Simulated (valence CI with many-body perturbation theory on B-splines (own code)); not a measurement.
Level structure of Db22+

Method: configuration interaction combined with many-body perturbation theory (CI+MBPT): five valence electrons over a frozen Dirac-Fock core [Xe] 4f14 5d10, a basis of 7 s, 7 p, 7 d, 7 f, 4 g, 2 h functions for each j, with the one-electron correlation potential Σ1 (screened to all orders), the two-electron term Σ2, the three-electron term Σ3, Breit, model QED; selected single and double excitations, second order for the rest, scaled by the run's own slope (own B-spline code, finite nucleus).

No measured spectrum was set against this ion. As an estimate, terms of the open shell hold to a few per cent of their energy, and close levels can change places; configurations with another count of f electrons can be misplaced by thousands of cm⁻¹. Among the levels kept, up to 1200 cm⁻¹ of a level comes from second order outside the variational space, and about a tenth of that is noise between levels of different J, which matters for small intervals. The start configuration was taken from a lighter ion of the sequence.

Levels 136 to 180 of 209, with energies above the lowest level, (5f5/2^3 6s^2) J=9/2. "Leading %" is the weight of the configuration and term that name the level; weights of strongly mixed levels are sums over their largest components and can fall short. In the jj column 3d3/2^4 stands for four electrons in 3d with j = 3/2. Lifetimes count E1, E2, E3, M1 and M2 decay at the calculated energies, and are blank where another channel may lead or the interval is too uncertain; long ones can be off by a factor of two.

| No. | Configuration | Term | J | E (cm⁻¹) | Leading % | Leading jj | Lifetime |
| --- | --- | --- | --- | --- | --- | --- | --- |
| 136 | 5f⁴6s | ⁴F | 7/2 | 231810 | 37 | 5f5/2^2 5f7/2^2 6s (57 %) | 175 ns |
| 137 | 5f⁴6s | ²H | 11/2 | 232020 | 26 | 5f5/2^2 5f7/2^2 6s (69 %) | 477 ns |
| 138 | 5f⁴6s | ²D | 5/2 | 232830 | 28 | 5f5/2^2 5f7/2^2 6s (46 %) | 156 ns |
| 139 | 5f⁴6s | ⁴I | 9/2 | 233750 | 43 | 5f5/2^2 5f7/2^2 6s (74 %) | 114 ns |
| 140 | 5f⁴6s | ⁴G | 11/2 | 233760 | 30 | 5f5/2^2 5f7/2^2 6s (75 %) | 435 ns |
| 141 | 5f⁴6s | ²K | 13/2 | 233920 | 31 | 5f5/2 5f7/2^3 6s (80 %) | 1.17 μs |
| 142 | 5f²6s²6p | ⁴I° | 11/2 | 234030 | 51 | 5f5/2 5f7/2 6s^2 6p1/2 (99 %) | 21.4 μs |
| 143 | 5f⁴6s | ⁴G | 5/2 | 234400 | 38 | 5f5/2^2 5f7/2^2 6s (77 %) | 252 ns |
| 144 | 5f²6s²6p | ⁴H° | 9/2 | 234640 | 28 | 5f5/2 5f7/2 6s^2 6p1/2 (99 %) | 24.9 μs |
| 145 | 5f⁴6s | ⁴K | 15/2 | 235050 | 59 | 5f5/2^2 5f7/2^2 6s (91 %) | 216 ns |
| 146 | 5f⁴6s | ⁴K | 17/2 | 235670 | 53 | 5f5/2^2 5f7/2^2 6s (93 %) | 193 ns |
| 147 | 5f⁴6s | ²H | 9/2 | 236960 | 35 | 5f5/2^2 5f7/2^2 6s (72 %) | 428 ns |
| 148 | 5f⁴6s | ⁴F | 3/2 | 237010 | 33 | 5f5/2^2 5f7/2^2 6s (84 %) | 251 ns |
| 149 | 5f⁴6s | ⁴P | 1/2 | 237080 | 39 | 5f5/2^2 5f7/2^2 6s (76 %) | 423 ns |
| 150 | 5f⁴6s | ²G | 7/2 | 237660 | 33 | 5f5/2^2 5f7/2^2 6s (72 %) | 160 ns |
| 151 | 5f²6s²6p | ⁴G° | 7/2 | 237990 | 36 | 5f5/2 5f7/2 6s^2 6p1/2 (98 %) | 22.3 μs |
| 152 | 5f⁴6s | ⁴D | 5/2 | 240550 | 32 | 5f5/2^2 5f7/2^2 6s (78 %) | 302 ns |
| 153 | 5f⁴6s | ⁴H | 13/2 | 240590 | 34 | 5f5/2 5f7/2^3 6s (61 %) | 531 ns |
| 154 | 5f⁴6s | ⁴I | 15/2 | 241030 | 45 | 5f5/2 5f7/2^3 6s (88 %) | 945 ns |
| 155 | 5f⁴6s | ⁴F | 7/2 | 241410 | 30 | 5f5/2 5f7/2^3 6s (58 %) | 296 ns |
| 156 | 5f²6s²6p | ⁴F° | 5/2 | 241740 | 35 | 5f5/2 5f7/2 6s^2 6p1/2 (98 %) | 24.7 μs |
| 157 | 5f⁴6s | ⁴L | 19/2 | 242360 | 51 | 5f5/2 5f7/2^3 6s (84 %) | 19.5 μs |
| 158 | 5f⁴6s | ⁴P | 5/2 | 242460 | 24 | 5f5/2 5f7/2^3 6s (49 %) | 258 ns |
| 159 | 5f⁴6s | ⁴G | 9/2 | 243160 | 36 | 5f5/2 5f7/2^3 6s (63 %) | 537 ns |
| 160 | 5f²6s²6p | ⁴D° | 1/2 | 243500 | 44 | 5f5/2^2 6s^2 6p1/2 (92 %) | 12.1 μs |
| 161 | 5f⁴6s | ⁴G | 11/2 | 243590 | 42 | 5f5/2^2 5f7/2^2 6s (63 %) | 182 ns |
| 162 | 5f⁴6s | ²G | 9/2 | 245380 | 31 | 5f5/2^2 5f7/2^2 6s (68 %) | 189 ns |
| 163 | 5f⁴6s | ²L | 15/2 | 245450 | 51 | 5f5/2^2 5f7/2^2 6s (90 %) | 362 ns |
| 164 | 5f⁴6s | ²P | 1/2 | 245610 | 52 | 5f5/2 5f7/2^3 6s (81 %) | 242 ns |
| 165 | 5f⁴6s | ⁴D | 3/2 | 245670 | 32 | 5f5/2 5f7/2^3 6s (72 %) | 283 ns |
| 166 | 5f⁴6s | ⁴G | 11/2 | 245840 | 25 | 5f5/2 5f7/2^3 6s (60 %) | 465 ns |
| 167 | 5f⁴6s | ²I | 13/2 | 246040 | 29 | 5f5/2^2 5f7/2^2 6s (83 %) | 223 ns |
| 168 | 5f⁴6s | ⁴F | 7/2 | 246580 | 34 | 5f5/2^2 5f7/2^2 6s (56 %) | 257 ns |
| 169 | 5f²6s²6p | ²H° | 9/2 | 247430 | 30 | 5f5/2 5f7/2 6s^2 6p1/2 (98 %) | 20.1 μs |
| 170 | 5f⁴6s | ²G | 7/2 | 248310 | 40 | 5f5/2 5f7/2^3 6s (53 %) | 217 ns |
| 171 | 5f⁴6s | ⁴D | 5/2 | 248680 | 30 | 5f5/2^2 5f7/2^2 6s (65 %) | 248 ns |
| 172 | 5f⁴6s | ²I | 13/2 | 250870 | 34 | 5f5/2^2 5f7/2^2 6s (46 %) | 499 ns |
| 173 | 5f⁴6s | ²G | 9/2 | 251330 | 31 | 5f5/2^2 5f7/2^2 6s (52 %) | 81.9 ns |
| 174 | 5f²6s²6p | ²F° | 7/2 | 251440 | 35 | 5f5/2 5f7/2 6s^2 6p1/2 (98 %) | 13.1 μs |
| 175 | 5f⁴6s | ⁴D | 3/2 | 251730 | 19 | 5f5/2 5f7/2^3 6s (60 %) | 148 ns |
| 176 | 5f⁴6s | ²I | 11/2 | 251880 | 33 | 5f5/2^2 5f7/2^2 6s (63 %) | 309 ns |
| 177 | 5f⁴6s | ⁴D | 3/2 | 251940 | 26 | 5f5/2 5f7/2^3 6s (59 %) | 233 ns |
| 178 | 5f⁴6s | ²D | 5/2 | 252420 | 26 | 5f5/2 5f7/2^3 6s (57 %) | 170 ns |
| 179 | 5f⁴6s | ²H | 9/2 | 253370 | 25 | 5f5/2 5f7/2^3 6s (51 %) | 309 ns |
| 180 | 5f⁴6s | ⁴G | 7/2 | 253520 | 22 | 5f5/2 5f7/2^3 6s (54 %) | 70.5 ns |

Where two levels of one J and parity lie close, their mixing, g and order are uncertain.

Timing: the calculation behind this needed 32 min of wall time on one thread of Intel Xeon at 2.3 GHz. The host was shared with other jobs.
